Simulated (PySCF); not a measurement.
## Spinor energies of Bh⁸⁷⁺ (bohrium, charge +87)

Start: [Ar] 3d2; 3d3/2 filled at m_j = +1/2, +3/2. Calculated with PySCF 2.14 in an even-tempered Gaussian basis (14 s from 39 bohr⁻², ratio 2.8; 13 p from 51 bohr⁻², ratio 2.8; 8 d from 51 bohr⁻², ratio 2.8; 3 f from 160 bohr⁻², ratio 3): generalised Hartree-Fock with the X2C-1e Hamiltonian and a Gaussian nucleus; one run each with spin-orbit coupling (SO) switched off, then screened by Boettger's factors.

```csv
spinor shell,electrons,"ε, spin-free (eV)","ε, screened SO (eV)",weight of nominal j (screened SO),"rms radius, screened SO (bohr)"
1s1/2,2,-178288.7,-178066.8,1.000,0.0118
2s1/2,2,-42001.6,-41926.9,1.000,0.0480
2p1/2,2,-34480.5,-40961.7,1.000,0.0395
3s1/2,2,-16189.6,-16166.5,1.000,0.120
3p1/2,2,-14055.2,-15784.5,1.000,0.112
3p3/2,4,-14055.2,-13495.2,1.000,0.133
3d3/2,2,-12838.3,-13082.8,1.000,0.112
```

Task: Where does 2p3/2 lie, and what is the 2p spin-orbit splitting (screened SO)?

Result: At -32478.4 eV, 8483.3 eV above 2p1/2.

```
   quantity     spin-free   screened SO
E (hartree)  -31551.18840  -31813.63657
        M_J             2             2
       ⟨J²⟩         8.000         6.001
       ⟨L²⟩        12.000        10.253
       ⟨S²⟩         2.000         1.796
```

Each row is a mean over spinors that exchange with the open shell spreads, by up to 59.175 eV (3p1/2).

Breit and QED terms are absent; they matter most for the inner s and p1/2 levels.

Densities and radii are taken from the X2C orbitals without a picture-change correction, which distorts them close to the nucleus.

Without spin-orbit coupling the j labels of p, d and f shells carry no meaning; the spin-free column gives the mean over the occupied spinors of each nl shell, and its ⟨J²⟩ belongs to a mixture of degenerate components.

Of two timed runs behind this, the shorter took 5 s of wall time and the longer 11 s, on one thread of Intel Xeon Platinum 8375C. The hosts were shared, so the times are rough. Work shared with other runs, such as the integrals, isn't counted.
